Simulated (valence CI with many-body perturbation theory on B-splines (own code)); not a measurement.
# Forbidden lines of At³⁵⁺

Level of theory: configuration interaction combined with many-body perturbation theory (CI+MBPT): four valence electrons over a frozen Dirac-Fock core [Kr] 4d10, radial functions for each j: 7 s, 7 p, 7 d, 7 f, 4 g, 2 h, with the one-electron correlation potential Σ1 (screened to all orders), the two-electron term Σ2, the three-electron term Σ3, Breit, model QED; selected single and double excitations, second order for the rest, scaled by the run's own slope (own B-spline code, finite nucleus).

No measured spectrum was set against this ion. As an estimate, large intervals hold to a few tenths of a per cent, small ones and those within an open d or f shell to about a per cent. Excitations out of the core, of the other parity, are not computed and may begin above about 213 eV (a cautious bound); beyond it only levels of the ground parity were kept, without lifetimes.

Lines 51 to 100 of 120 in falling wavelength, among levels below 213.01 eV, chosen from the decays that carry over 1 % of a level's rate. Wavelengths and rates use the calculated energies. Electric multipoles are in the length gauge, E1 and E2 with the static RPA response of the core. Weak lines are less certain than strong ones. Lines between different terms over intervals too small for the method are left out, as are lines whose strength nearly cancels. Where a level lies close to another of its J and parity, the split of strength between their lines is uncertain.

Levels are named by their leading jj configuration (3d3/2^4 stands for four electrons in 3d with j = 3/2), which in mixed levels can hold well under half, so a name can repeat and another be missing. Letters in brackets count levels of one name in rising energy.

```
λ vac (nm)                      Upper                    Lower  Type   A (s⁻¹)  Branch %
     167.9  (4f5/2^2 4f7/2^2) J=7 [a]  (4f5/2^3 4f7/2) J=6 [a]    M1  4.33e+03      68.9
     167.6    (4f5/2^3 4f7/2) J=4 [b]  (4f5/2^3 4f7/2) J=3 [b]    M1  4.60e+02      13.4
     167.2    (4f5/2^3 4f7/2) J=2 [b]            (4f5/2^4) J=2    M1  9.58e+02      93.8
     166.8  (4f5/2^2 4f7/2^2) J=4 [b]  (4f5/2^3 4f7/2) J=3 [a]    M1  1.61e+03      12.7
     165.3  (4f5/2^2 4f7/2^2) J=5 [c]  (4f5/2^3 4f7/2) J=5 [b]    M1  1.50e+03      29.3
     164.4  (4f5/2^2 4f7/2^2) J=4 [c]  (4f5/2^3 4f7/2) J=5 [b]    M1  7.85e+02      13.7
     164.2  (4f5/2^2 4f7/2^2) J=2 [a]  (4f5/2^3 4f7/2) J=2 [a]    M1  5.78e+02       6.0
     160.6  (4f5/2^2 4f7/2^2) J=1 [a]  (4f5/2^3 4f7/2) J=2 [b]    M1  3.28e+03      47.0
     159.0  (4f5/2^2 4f7/2^2) J=3 [a]  (4f5/2^3 4f7/2) J=2 [a]    M1  5.77e+03      62.5
     157.0  (4f5/2^2 4f7/2^2) J=2 [a]  (4f5/2^3 4f7/2) J=3 [a]    M1  2.34e+03      24.4
     152.3  (4f5/2^2 4f7/2^2) J=3 [a]  (4f5/2^3 4f7/2) J=3 [a]    M1  2.75e+03      29.8
     150.9  (4f5/2^2 4f7/2^2) J=6 [b]  (4f5/2^3 4f7/2) J=5 [b]    M1  1.77e+03      50.3
     149.5  (4f5/2^2 4f7/2^2) J=3 [b]  (4f5/2^3 4f7/2) J=2 [b]    M1  7.48e+02      27.1
     147.7  (4f5/2^2 4f7/2^2) J=2 [b]  (4f5/2^3 4f7/2) J=2 [a]    M1  6.95e+02       9.6
     145.4    (4f5/2^3 4f7/2) J=5 [b]  (4f5/2^3 4f7/2) J=5 [a]    M1  5.66e+02      27.2
     141.9  (4f5/2^2 4f7/2^2) J=2 [b]  (4f5/2^3 4f7/2) J=3 [a]    M1  1.92e+02       2.7
     140.9  (4f5/2^2 4f7/2^2) J=3 [b]  (4f5/2^3 4f7/2) J=3 [b]    M1  9.39e+02      34.1
     135.3              (4f5/2^4) J=0            (4f5/2^4) J=2    E2  3.10e+00      75.4
     134.4  (4f5/2^2 4f7/2^2) J=2 [a]  (4f5/2^3 4f7/2) J=1 [a]    M1  4.28e+03      44.7
     134.2  (4f5/2^2 4f7/2^2) J=4 [b]  (4f5/2^3 4f7/2) J=4 [a]    M1  4.73e+03      37.3
     133.1    (4f5/2^3 4f7/2) J=1 [b]  (4f5/2^3 4f7/2) J=1 [a]    M1  1.31e+02       4.6
     133.1  (4f5/2^2 4f7/2^2) J=3 [b]  (4f5/2^3 4f7/2) J=2 [a]    M1  2.81e+02      10.2
     132.3  (4f5/2^2 4f7/2^2) J=6 [a]  (4f5/2^3 4f7/2) J=5 [a]    M1  9.89e+03      90.5
     131.3    (4f5/2^3 4f7/2) J=4 [a]            (4f5/2^4) J=4    M1  5.29e+03      96.4
     129.2      (4f5/2^2 4f7/2^2) J=9      (4f5/2^3 4f7/2) J=8    M1  4.30e+03      95.2
     128.3  (4f5/2^2 4f7/2^2) J=3 [b]  (4f5/2^3 4f7/2) J=3 [a]    M1  2.31e+02       8.4
     126.8  (4f5/2^2 4f7/2^2) J=4 [c]  (4f5/2^3 4f7/2) J=3 [b]    M1  5.20e+02       9.1
     124.6  (4f5/2^2 4f7/2^2) J=3 [a]  (4f5/2^3 4f7/2) J=4 [a]    M1  1.65e+02       1.8
     123.2    (4f5/2^3 4f7/2) J=4 [b]  (4f5/2^3 4f7/2) J=4 [a]    M1  2.52e+03      73.3
     123.2    (4f5/2^3 4f7/2) J=6 [b]      (4f5/2^3 4f7/2) J=7    M1  4.55e+02      30.3
     123.2  (4f5/2^2 4f7/2^2) J=2 [b]  (4f5/2^3 4f7/2) J=1 [a]    M1  2.47e+03      34.3
     122.1  (4f5/2^2 4f7/2^2) J=2 [c]  (4f5/2^3 4f7/2) J=3 [b]    M1  3.89e+03      33.8
     121.7  (4f5/2^2 4f7/2^2) J=2 [d]  (4f5/2^3 4f7/2) J=2 [b]    M1  1.73e+03      38.5
     121.6  (4f5/2^2 4f7/2^2) J=5 [a]  (4f5/2^3 4f7/2) J=4 [a]    M1  3.36e+03      53.8
     119.7  (4f5/2^2 4f7/2^2) J=4 [a]  (4f5/2^3 4f7/2) J=5 [a]    M1  2.98e+02       9.8
     119.0  (4f5/2^2 4f7/2^2) J=1 [a]  (4f5/2^3 4f7/2) J=1 [a]    M1  3.56e+03      51.0
     118.1  (4f5/2^2 4f7/2^2) J=5 [a]  (4f5/2^3 4f7/2) J=6 [a]    M1  8.63e+02      13.8
     117.9  (4f5/2^2 4f7/2^2) J=5 [b]  (4f5/2^3 4f7/2) J=4 [a]    M1  1.98e+03      40.4
     116.9  (4f5/2^2 4f7/2^2) J=8 [b]      (4f5/2^3 4f7/2) J=7    M1  2.15e+03      78.5
     116.5  (4f5/2^2 4f7/2^2) J=4 [c]  (4f5/2^3 4f7/2) J=3 [a]    M1  2.56e+03      44.7
     116.2  (4f5/2^2 4f7/2^2) J=2 [c]  (4f5/2^3 4f7/2) J=2 [a]    M1  4.12e+03      35.8
     112.6  (4f5/2^2 4f7/2^2) J=2 [c]  (4f5/2^3 4f7/2) J=3 [a]    M1  1.31e+03      11.4
     110.6  (4f5/2^2 4f7/2^2) J=2 [d]  (4f5/2^3 4f7/2) J=2 [a]    M1  7.06e+02      15.7
     110.2    (4f5/2^3 4f7/2) J=3 [a]            (4f5/2^4) J=4    M1  1.19e+03      58.9
     108.1  (4f5/2^2 4f7/2^2) J=3 [b]  (4f5/2^3 4f7/2) J=4 [a]    M1  2.72e+02       9.9
     107.3  (4f5/2^2 4f7/2^2) J=2 [d]  (4f5/2^3 4f7/2) J=3 [a]    M1  8.56e+02      19.1
     107.2    (4f5/2^3 4f7/2) J=6 [b]  (4f5/2^3 4f7/2) J=6 [a]    M1  4.19e+02      27.9
     103.9  (4f5/2^2 4f7/2^2) J=0 [a]  (4f5/2^3 4f7/2) J=1 [a]    M1  2.09e+03      94.1
     102.4    (4f5/2^3 4f7/2) J=3 [b]            (4f5/2^4) J=4    M1  6.85e+02      13.4
     100.4  (4f5/2^2 4f7/2^2) J=2 [c]  (4f5/2^3 4f7/2) J=1 [a]    M1  1.54e+03      13.4
```

Time and hardware: the run behind this needed 3.6 min of wall time on one thread of Intel Xeon at 2.3 GHz. The host was shared with other jobs, which can slow a run.
